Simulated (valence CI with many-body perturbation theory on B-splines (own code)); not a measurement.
The numbers below are computed, except where a source is named.
## From CI to CI+MBPT in No LXII

Method: configuration interaction combined with many-body perturbation theory (CI+MBPT): five valence electrons over a frozen Dirac-Fock core [Kr], a basis of 7 s, 7 p, 8 d, 6 f, 4 g, 1 h functions for each j, with the one-electron correlation potential Σ1 (screened to all orders), the two-electron term Σ2, the three-electron term Σ3, Breit, model QED; selected single and double excitations, second order for the rest (own B-spline code, finite nucleus).

The last digits are not significant, and no measured levels were compared; by estimate large intervals hold to a few tenths of a per cent, small ones and those within an open d or f shell to about a per cent. The list stops below the first excitations out of the core. Only levels of the ground parity were solved; by the run's estimate the other parity begins above the list, which can be wrong where configurations are misplaced.

Each rung adds one term. CI alone is the Dirac-Coulomb CI over the frozen core; QED comes last and gives the full result, which names the levels. Energies are above (4d3/2^4 4d5/2) J=5/2 on the same rung, in cm⁻¹.

Levels are named by their leading jj configuration (3d3/2^4 stands for four electrons in 3d with j = 3/2), which in mixed levels can hold well under half, so a name can repeat and another be missing. Letters in brackets count levels of one name in rising energy.

```csv
Level,CI alone
(4d3/2^3 4d5/2^2) J=5/2 [a],724181
(4d3/2^3 4d5/2^2) J=7/2 [a],784443
(4d3/2^3 4d5/2^2) J=3/2 [a],790390
(4d3/2^3 4d5/2^2) J=11/2,801185
(4d3/2^3 4d5/2^2) J=9/2,825152
(4d3/2^3 4d5/2^2) J=5/2 [b],842389
(4d3/2^3 4d5/2^2) J=7/2 [b],863711
(4d3/2^3 4d5/2^2) J=1/2,865263
(4d3/2^3 4d5/2^2) J=3/2 [b],953871
(4d3/2^2 4d5/2^3) J=5/2 [a],1497820
(4d3/2^2 4d5/2^3) J=7/2 [a],1549480
(4d3/2^2 4d5/2^3) J=11/2,1560700
(4d3/2^2 4d5/2^3) J=9/2 [a],1566380
(4d3/2^2 4d5/2^3) J=13/2,1594990
(4d3/2^2 4d5/2^3) J=1/2 [a],1582310
(4d3/2^2 4d5/2^3) J=3/2 [a],1589470
```

(1) What do these energies become with core correlation, Breit and QED?

(2) How does the ionisation energy move along the ladder, and which term matters most?

## Answers

(1) (4d3/2^3 4d5/2^2) J=5/2 [a] 720249 (-3932); (4d3/2^3 4d5/2^2) J=7/2 [a] 775435 (-9009); (4d3/2^3 4d5/2^2) J=3/2 [a] 784874 (-5516); (4d3/2^3 4d5/2^2) J=11/2 786427 (-14758); (4d3/2^3 4d5/2^2) J=9/2 812302 (-12850); (4d3/2^3 4d5/2^2) J=5/2 [b] 832039 (-10350); (4d3/2^3 4d5/2^2) J=7/2 [b] 850954 (-12757); (4d3/2^3 4d5/2^2) J=1/2 856422 (-8841); (4d3/2^3 4d5/2^2) J=3/2 [b] 945935 (-7935); (4d3/2^2 4d5/2^3) J=5/2 [a] 1488390 (-9430); (4d3/2^2 4d5/2^3) J=7/2 [a] 1534810 (-14671); (4d3/2^2 4d5/2^3) J=11/2 1540690 (-20014); (4d3/2^2 4d5/2^3) J=9/2 [a] 1548360 (-18016); (4d3/2^2 4d5/2^3) J=13/2 1569550 (-25441); (4d3/2^2 4d5/2^3) J=1/2 [a] 1570010 (-12299); (4d3/2^2 4d5/2^3) J=3/2 [a] 1579550 (-9920).

(2) CI alone 4042.4, + Σ1 4045.3, + Σ2 4049.4, + Σ3 4049.3, + Breit 4046.8, + QED 4046.8 eV. The largest step is Σ2, 4.1 eV. NIST lists 4045 ± 12 eV (theoretical).

Cost: the calculation behind this took 3 min on one thread of Arm Neoverse V2. The host was shared with other jobs, which can slow a run.
